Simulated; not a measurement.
C$_{4}$H$_{7}$Cl$_{3}$Si$_{2}$ (`C=C[SiH](Cl)/C=C\[SiH](Cl)Cl`). The species carries charge 0 and has multiplicity 1.

```xyz
16

C     1.180    0.232   -1.810
C     1.399    1.131   -0.853
Si    0.099    1.693    0.339
Cl    0.878    1.631    2.250
C    -1.445    0.648    0.232
C    -1.560   -0.667    0.447
Si   -0.216   -1.841    0.944
Cl   -0.015   -3.238   -0.545
Cl   -0.809   -2.800    2.650
H     1.958   -0.066   -2.507
H     0.215   -0.250   -1.938
H     2.388    1.579   -0.774
H    -0.276    3.108    0.103
H    -2.350    1.190   -0.049
H    -2.543   -1.128    0.333
H     1.097   -1.223    1.178
```

Q: List the harmonic frequencies (cm⁻¹, unscaled) at PBE0-D4/def2-TZVP. (Best estimate.)

A: the program gave: 22, 51, 68, 85, 104, 137, 162, 180, 194, 244, 322, 399, 449, 507, 538, 558, 578, 641, 668, 702, 741, 790, 794, 821, 851, 1018, 1019, 1042, 1045, 1171, 1288, 1350, 1441, 1636, 1667, 2234, 2301, 3103, 3125, 3136, 3147, 3223.

Q: Is this a minimum?

A: Yes, all 42 modes are real.

Q: Give the ideal-gas thermochemistry at 298.15 K and 1 bar (rigid rotor, harmonic oscillator; point group C1, symmetry number 1).

A: Zero-point energy 260.5 kJ/mol; H(298) − E = 295.8 kJ/mol; entropy 485.3 J/(mol·K), of which translation 176.0, rotation 133.4, vibration 175.9; G(298) − E = 151.1 kJ/mol. Modes under 100 cm⁻¹ are hindered rotations or soft bends, so the harmonic entropy is rough.

Q: Rotational constants (cm⁻¹)?

A: 0.03139, 0.01636, 0.01267.

Wall-clock times of runs on this molecule (16 atoms): PBE0-D4/def2-TZVP relaxation, 49 s; PBE0-D4/def2-TZVP vibrational analysis, 4.5 min. They ran on one NVIDIA H100 GPU, with 2 threads (processor not recorded). Some GPUs were shared, and the program was a development build.
